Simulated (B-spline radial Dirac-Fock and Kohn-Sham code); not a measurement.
Electron momentum distribution of Cm⁶¹⁺: Compton profiles

System: the Cm⁶¹⁺ ion in the configuration [Ar] 3d10 4s2 4p5.

Level of theory: the impulse approximation on relativistic Hartree-Fock (Dirac-Fock) wave functions, averaged over the configuration; a radial finite-basis atomic code. pz is in atomic units of momentum; subshell profiles are per electron, for a selection of subshells; open shells are spread over both j values by their weights.

```
  pz   J total  J 1s1/2   J 2p1/2   J 3d3/2   J 4p3/2
   0     1.168  0.00693    0.0119    0.0224    0.0622
 0.6     1.164  0.00693    0.0119    0.0224    0.0622
0.87     1.160  0.00693    0.0119    0.0224    0.0622
 1.2     1.152  0.00693    0.0119    0.0224    0.0621
 1.8     1.134  0.00693    0.0119    0.0224    0.0617
 2.6     1.097  0.00692    0.0119    0.0224    0.0602
 3.7     1.028  0.00691    0.0119    0.0224    0.0555
 5.2    0.9109  0.00689    0.0119    0.0223    0.0438
 7.5    0.7335  0.00684    0.0119    0.0221    0.0223
  11    0.5549  0.00674    0.0117    0.0209   0.00743
  15    0.4176  0.00657    0.0113    0.0176   0.00651
  22    0.2286  0.00619    0.0101   0.00982   0.00215
  32    0.1048  0.00549   0.00736   0.00304  0.000508
  45   0.04609  0.00447   0.00414  0.000593  0.000401
  65   0.01729  0.00304   0.00151  6.18e-05  0.000121
  93  0.006479  0.00167  0.000401  4.97e-06  2.03e-05
```

J(0) = 1.168. The 4p3/2 subshell gives the largest part, 18 %.

Mean momentum ⟨p⟩ by subshell (a.u.): 1s1/2 121, 2s1/2 43.1, 2p1/2 55.6, 2p3/2 43.5, 3s1/2 21.7, 3p1/2 25.6, 3p3/2 22.1, 3d3/2 26.4, 3d5/2 25.4, 4s1/2 13.3, 4p1/2 14.9, 4p3/2 13.6.

Values without a named source are computed, but for edge energies of neutral atoms, which are taken from tables.
